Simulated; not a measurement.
All-electron atom: Yb I in [Kr] 4d10 4f14 5s2 5p5.5 6s2 6p0.5 (fractional occupations, a model configuration).

Calculated with a radial shooting solver on a logarithmic mesh with Libxc functionals: scalar-relativistic Kohn-Sham, r2SCAN, spin-polarised, spherical densities, finite nucleus; open shells are filled with parallel spins first (spin-orbit coupling, left out, can overturn this in heavy ions); meta-GGA in the generalised Kohn-Sham scheme; Fermi nuclear charge, rms radius 5.3108 fm.

Energy parts (eV):
| part | energy |
|---|---|
| total | -382566.99 |
| kinetic | 416829.81 |
| electron-nucleus | -941475.76 |
| Hartree | 150054.84 |
| exchange-correlation | -7975.89 |

Orbitals (lengths in bohr, moments of r in powers of bohr):
| orbital | occ. | eigenvalue (eV) | <r^4> | <r> |
|---|---|---|---|---|
| 1s up | 1 | -61316.16 | 7.566e-07 | 0.01966 |
| 1s down | 1 | -61316.10 | 7.566e-07 | 0.01966 |
| 2s up | 1 | -10415.31 | 0.0001162 | 0.08332 |
| 2s down | 1 | -10415.29 | 0.0001162 | 0.08332 |
| 2p up | 3 | -9177.059 | 0.00008933 | 0.07415 |
| 2p down | 3 | -9177.020 | 0.00008933 | 0.07415 |
| 3s up | 1 | -2358.965 | 0.004327 | 0.2164 |
| 3s down | 1 | -2358.960 | 0.004327 | 0.2164 |
| 3p up | 3 | -1983.838 | 0.004604 | 0.2160 |
| 3p down | 3 | -1983.823 | 0.004604 | 0.2160 |
| 3d up | 5 | -1526.591 | 0.003603 | 0.1961 |
| 3d down | 5 | -1526.568 | 0.003603 | 0.1961 |
| 4s up | 1 | -471.6201 | 0.1053 | 0.4882 |
| 4s down | 1 | -471.5743 | 0.1053 | 0.4882 |
| 4p up | 3 | -347.9852 | 0.1401 | 0.5184 |
| 4p down | 3 | -347.9417 | 0.1400 | 0.5184 |
| 4d up | 5 | -184.4711 | 0.2186 | 0.5607 |
| 4d down | 5 | -184.4100 | 0.2180 | 0.5604 |
| 4f up | 7 | -6.3020 | 2.531 | 0.7768 |
| 4f down | 7 | -6.1274 | 2.457 | 0.7736 |
| 5s up | 1 | -60.1155 | 4.013 | 1.206 |
| 5s down | 1 | -59.3950 | 4.018 | 1.205 |
| 5p up | 3 | -31.7278 | 8.597 | 1.428 |
| 5p down | 2.5 | -31.0469 | 8.748 | 1.432 |
| 5d up | 0 | -2.1256 | 307.9 | 2.981 |
| 5d down | 0 | -1.7568 | 229.4 | 2.878 |
| 6s up | 1 | -5.1560 | 434.4 | 3.815 |
| 6s down | 1 | -4.8936 | 379.5 | 3.703 |
| 6p up | 0.5 | -1.8390 | 1509 | 5.136 |
| 6p down | 0 | -1.2672 | 1012 | 4.759 |

The highest occupied level is 6p up at -1.839 eV. The configuration is held as typed, so some empty levels lie below it. The density falls to 0.001 e/bohr^3 at r = 5.26 bohr.

Cost: the run behind this took 0.47 s of wall time on one thread (processor not recorded).
